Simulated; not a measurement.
`C1=N[AsH]O1`, charge 0, multiplicity 1.

Problem. Give a relaxed structure at PBE0-D4/def2-TZVP. (Best estimate.)

Solution. Computed: 
Cartesian coordinates in Å:
```
C 0.2492 -0.5839 -0.5893
N 0.9488 0.4773 -0.4379
As -0.5753 1.2367 0.3726
O -0.9922 -0.5480 -0.0696
H 0.5571 -1.4997 -1.0965
H -0.1875 0.9175 1.8207
```

Wall-clock time of a run on this molecule: PBE0-D4/def2-TZVP vibrational analysis, 69 s. It ran on 2 threads of Arm Neoverse V2. Shared host; development build.
